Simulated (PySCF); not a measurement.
## Radial density of Fm⁶⁵⁺ (fermium, charge +65)

MN15, [Ar] 3d10 4s2 4p5, 2P determinant. Calculation: PySCF 2.14, in an uncontracted even-tempered set (17 s from 11 bohr⁻², ratio 2.5; 11 p from 14 bohr⁻², ratio 2.5; 7 d from 25 bohr⁻², ratio 2.5; 4 f from 69 bohr⁻², ratio 2.7; 4 g from 100 bohr⁻², ratio 2.7); the non-relativistic Hamiltonian (point nucleus).

```csv
r (bohr),4πr²ρ (e/bohr),4πr²(ρα − ρβ)
0.000253,0.5595,0.0000
0.000426,1.528,-0.0001
0.000716,4.077,-0.0001
0.00120,10.45,-0.0003
0.00203,25.03,-0.0003
0.00341,53.62,0.0020
0.00573,95.54,0.0202
0.00965,127.9,0.1168
0.0162,124.2,0.4646
0.0273,139.9,1.0054
0.0459,183.2,0.4419
0.0772,147.5,0.6140
0.130,159.4,1.4110
0.218,49.81,2.3707
0.367,22.33,3.0978
0.618,0.2232,0.0253
```

A non-relativistic calculation at this Z misses sizeable relativistic shifts. Spin-orbit coupling, absent here, splits the open shell strongly.
